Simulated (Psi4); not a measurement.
Cl$_{6}$OSi$_{2}$, triplet, at the geometry of the source list (a higher spin typed on purpose: for a closed-shell molecule this is an excited state). Base run: MP2/3-21G (Psi4 1.11).

The Psi4 input:
```
memory 2 GB

molecule mol {
0 3
  Cl    2.236400    0.157000   -1.775300
  Si    1.556600    0.376300    0.089600
  Cl    2.606400   -0.687300    1.410800
  Cl    1.412400    2.300800    0.605100
  O     0.060700   -0.260300    0.124700
  Si   -1.545900   -0.422400   -0.067500
  Cl   -2.023300    0.319100   -1.859900
  Cl   -2.412900    0.599800    1.412800
  Cl   -1.890400   -2.383100    0.059700
}

set basis 3-21g
set reference uhf

energy('mp2')
print_variables()
```

Variants of this job, named by their change:

```
change                         ΔE vs base (kcal/mol)  SCF-reference <S^2>  SCF cycles        outcome
-----------------------------  ---------------------  -------------------  ----------  -------------
base                                           0.000                2.016          66      converged
charge = 0; multiplicity = 1                     ___                  ___          10      converged
charge = 2; multiplicity = 3                   434.3                2.048          52      converged
charge = 0; multiplicity = 5                   175.4                6.055          50      converged
charge = 1; multiplicity = 4                     ___                  ___          66      converged
charge = 0; multiplicity = 7                       -                    -           -  not converged
charge = -1; multiplicity = 2                 -161.8                0.755          16      converged
charge = 1; multiplicity = 2                    81.0                0.762          82      converged
```

Q: Fill in the missing entries.

A: 
- charge = 0; multiplicity = 1, ΔE vs base (kcal/mol): -200.0
- charge = 0; multiplicity = 1, SCF-reference <S^2>: 0.000
- charge = 1; multiplicity = 4, ΔE vs base (kcal/mol): 262.6
- charge = 1; multiplicity = 4, SCF-reference <S^2>: 3.799

Open shells are given as the SCF converged; they aren't shown to be the lowest states, and a large step between rows can be another state.

All states are at the same geometry, so the differences are vertical. Another spin state of an ion may lie lower. Anions depend strongly on diffuse functions, and one that lies above the neutral species isn't bound at this level. A row whose <S^2> is well above S(S+1) is a mixture of spin states.
